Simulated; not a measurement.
Other settings, tried on MgMe(vinyl) (C3H6Mg).

```yaml
crystal:
  periodic: [false, false, false]
  atoms:
    - {symbol: Mg, position_ang: [-0.087908, -0.344024, 0.431762]}
    - {symbol: C, position_ang: [-0.087245, -0.312181, 2.536507]}
    - {symbol: H, position_ang: [-0.749443, 0.483339, 2.941602]}
    - {symbol: H, position_ang: [0.927139, -0.128526, 2.952091]}
    - {symbol: H, position_ang: [-0.441184, -1.275932, 2.962984]}
    - {symbol: C, position_ang: [-0.085527, -0.356817, -1.667538]}
    - {symbol: C, position_ang: [0.196145, 0.739903, -2.410916]}
    - {symbol: H, position_ang: [-0.316052, -1.266021, -2.263161]}
    - {symbol: H, position_ang: [0.444785, 1.722439, -1.963023]}
    - {symbol: H, position_ang: [0.199280, 0.737839, -3.520309]}
basis:
  gaussian: {orbitals: 6-31G, point_charges: [{charge: 1.00, position_ang: [4.499, -0.783, 0.008]}]}
magnetization: {spin_polarized: true, initial_magnetization: 2}
hamiltonian: {xc: {name: PBE-QIDH}}
scf: {lower_state_search: off}
```

```sh
$ dft run in.yaml --threads 4 --pin off --events-out ev --progress --plain --max-ram 3916MiB
```

Output, abridged:

```
Functional definition: PBE-QIDH
705 factors; integrals over basis functions are off by at most 2.6e-4 eV
mean field evaluation 1: about -8626.8375 eV, gradient 2.4e1 eV
mean field evaluation 2: about -8626.8398 eV, gradient 2.4e1 eV
mean field evaluation 4: about -8630.7460 eV, gradient 2.3e0 eV
mean field evaluation 8: about -8631.0569 eV, gradient 6.7e-1 eV
mean field evaluation 16: about -8631.1983 eV, gradient 8.2e-2 eV
mean field evaluation 32: about -8631.1992 eV, gradient 2.5e-5 eV
mean field -8631.19921943 eV, -317.1907208773 hartree, gradient 4.7e-6 eV, S^2 2.070730; 0 other end points of the search recorded, 0 dependent functions left out
4 core orbitals not correlated: weight in the atoms' cores, before any rotation towards them, 1.000 or more for the frozen orbitals, at most 0.000 for the correlated occupied ones
reference -8631.19923759 eV, -317.1907215445 hartree; 15, 13 occupied and 33, 35 virtual orbitals, 705 factors
second order -9.13085225 eV of doubles, -0.00000000 eV of singles
Total energy: -8634.24285501 eV, -317.3025724216 hartree
Checks for a lower state left out: stability, starts, cluster_reference, orbital_swaps, neighbouring_geometries, increment
```

Run time 0.95 s (4 threads of Arm Neoverse V1 on a shared host).

Correlated methods freeze 4 core orbitals; core or outer-core shells of Mg are correlated, in sets that lack core-valence functions.
